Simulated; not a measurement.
Reactions of BGaH$_{7}$NSi (`N[B]([SiH3])[GaH2]`).

Isolated molecules relaxed with PBE0-D4/def2-TZVP; ΔE leaves out vibrations. CCSD(T)/CBS is the MP2 limit (def2-TZVPP, def2-QZVPP) plus CCSD(T) − MP2 in def2-TZVPP, frozen cores. This one scheme is used for every species. def2 core potentials past Kr. For Ga, In, Mg outer-core shells are correlated without core-valence functions, which leaves a few kJ/mol of doubt a bond. Scalar relativity is left out up to krypton. One conformer a species, not always the lowest.

Question: Order these by ΔE at CCSD(T)/CBS, lowest first. (An estimate is asked.)
A. `N[B]([SiH3])[GaH2]` + `BC=C` → `C=CB(N)[SiH3]` + `[BH2][GaH2]`
B. `N[B]([SiH3])[GaH2]` + `BCC(C)C` → `C[CH](C)[GaH2]` + `BCB(N)[SiH3]`
C. `N[B]([SiH3])[GaH2]` + `C[O][Mg][F]` → `[F][Mg][O][SiH3]` + `C[B](N)[GaH2]`
D. `N[B]([SiH3])[GaH2]` + `[BH2][Zn][SiH3]` → `[SiH3][Zn][GaH2]` + `BB(N)[SiH3]`
E. `N[B]([SiH3])[GaH2]` + `[CH3][InH][SH]` → `[SiH3][BH][GaH2]` + `[CH3][In]([NH2])[SH]`
F. `N[B]([SiH3])[GaH2]` + ethylene → `C=CB(N)[SiH3]` + `[GaH3]`
G. `N[B]([SiH3])[GaH2]` + CH₃OH → `COB(N)[SiH3]` + `[GaH3]`
H. `N[B]([SiH3])[GaH2]` + CH₄ → `C[B](N)[GaH2]` + SiH₄

Answer: C (-235.6 kJ/mol), G (-120.9 kJ/mol), D (-65.5 kJ/mol), B (-43.3 kJ/mol), F (-19.6 kJ/mol), H (-6.8 kJ/mol), A (+13.8 kJ/mol), E (+115.2 kJ/mol).

Largest T1 diagnostic: 0.015, for `[SiH3][BH][GaH2]`.

Wall-clock times of runs on species here (4 to 16 atoms): PBE0-D4/def2-TZVPP single point (22 runs), 0.25 to 5.5 s each; PBE0-D4/def2-TZVP vibrational analysis (20 runs), 1.7 s to 5.3 min each. They ran on 2 to 4 threads of various AMD EPYC, Arm Neoverse and Intel Xeon processors (where recorded). Some hosts were shared, so the times are rough. The program was a development build.
